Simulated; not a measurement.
System: CBrClF, charge -1, multiplicity 1. 
Coordinates optimised at B3LYP-D3(BJ)/def2-TZVP:
```
C
F 1 1.3494
Cl 1 1.9576 2 101.89
Br 1 2.2861 2 100.81 3 105.34
```
Charge -1, spin multiplicity 1.

Parts of the frozen-core correlation energy in STO-3G (hartree). Frozen orbitals: 21; correlated occupied orbitals by spin: 13 and 13; virtual: 3 and 3.

```json
[
 {"term": "reference (HF)", "value": "-3134.55281"},
 {"term": "MP2 opposite-spin", "value": "-0.06457"},
 {"term": "MP2 same-spin", "value": "-0.01199"},
 {"term": "CCSD correlation", "value": "-0.09591"},
 {"term": "(T)", "value": "-0.00454"},
 {"term": "FCI minus CCSD(T)", "value": "-0.00078"},
 {"term": "T1 diagnostic", "value": "0.012"},
 {"term": "largest doubles amplitude", "value": "0.109"}
]
```
